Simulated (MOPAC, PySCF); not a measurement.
Metal series M(amd)2, each in one or more spin states. All species are isolated molecules in the gas phase. One relaxed conformer stands for each flexible species; it need not be the lowest. Multiplicities are imposed; where one is given, others were not computed.

Quantity: adiabatic spin-state energy, in eV. Semi-empirical values (MOPAC) are differences of heats of formation.

Level 1: PBE-D3(BJ)/def2-TZVP // PBE-D3(BJ)/def2-SVP (PySCF)
Level 2: TPSSh-D3(BJ)/def2-TZVP // PBE-D3(BJ)/def2-SVP (PySCF)
Level 3: B3LYP/LANL2DZ // PBE-D3(BJ)/def2-SVP (PySCF)
Level 4: PM7 // PBE-D3(BJ)/def2-SVP (MOPAC)

```tsv
species	level 1	level 2	level 3	level 4
[Fe(formamidinato)2]: multiplicity 5 minus multiplicity 3	0.036	-0.126	-0.78	0.372
[Mn(formamidinato)2]: multiplicity 4 minus multiplicity 2	?	-1.07	?	-0.125
[Mn(formamidinato)2]: multiplicity 6 minus multiplicity 2	-1.40	-1.96	-3.21	1.36
[Ni(formamidinato)2]: multiplicity 3 minus multiplicity 1	?	?	-0.210	-1.05
```

### Question
Some entries are withheld; supply them.

### Answer

- [Mn(formamidinato)2]: multiplicity 4 minus multiplicity 2, level 1: -0.77
- [Mn(formamidinato)2]: multiplicity 4 minus multiplicity 2, level 3: -2.14
- [Ni(formamidinato)2]: multiplicity 3 minus multiplicity 1, level 1: 0.424
- [Ni(formamidinato)2]: multiplicity 3 minus multiplicity 1, level 2: 0.191
